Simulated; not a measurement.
Se V, 30 electrons, occupied as [Ar] 3d10 4s2 (the NIST ground configuration).

Calculated with a radial shooting solver on a logarithmic mesh with Libxc functionals: Dirac Kohn-Sham, PBE, spin-unpolarised, spherical densities, finite nucleus; Fermi nuclear charge, rms radius 4.14 fm.

Energy parts (Ry):
| part | energy |
|---|---|
| total | -4852.52315 |
| kinetic | 4969.13094 |
| electron-nucleus | -11603.16426 |
| Hartree | 1954.51541 |
| exchange-correlation | -173.00524 |

Orbitals (lengths in bohr, moments of r in powers of bohr; r(90%) holds 90 % of the orbital's charge):
| orbital | occ. | eigenvalue (Ry) | <r^2> | r(90%) | <1/r> |
|---|---|---|---|---|---|
| 1s1/2 | 2 | -922.6752 | 0.002616 | 0.0788 | 34.56 |
| 2s1/2 | 2 | -121.8892 | 0.04520 | 0.303 | 7.686 |
| 2p1/2 | 2 | -109.7472 | 0.03485 | 0.276 | 7.651 |
| 2p3/2 | 4 | -106.6766 | 0.03631 | 0.281 | 7.415 |
| 3s1/2 | 2 | -19.46430 | 0.3785 | 0.855 | 2.501 |
| 3p1/2 | 2 | -15.30780 | 0.3965 | 0.890 | 2.381 |
| 3p3/2 | 4 | -14.87500 | 0.4107 | 0.905 | 2.325 |
| 3d3/2 | 4 | -7.70426 | 0.4794 | 1.03 | 2.053 |
| 3d5/2 | 6 | -7.63774 | 0.4856 | 1.03 | 2.038 |
| 4s1/2 | 2 | -4.53590 | 2.852 | 2.31 | 0.8375 |

The highest occupied level is 4s1/2 at -61.714 eV. The density falls to 0.001 e/bohr^3 at r = 2.93 bohr. Summed over all electrons, <r^2> = 14.04 bohr^2, which gives a Langevin (diamagnetic) susceptibility term of -11.1 x 10^-6 cm^3/mol. The electron density at the nucleus is 3.978e+04 e/bohr^3.

The calculation behind this needed 0.07 s of wall time on one thread (processor not recorded).
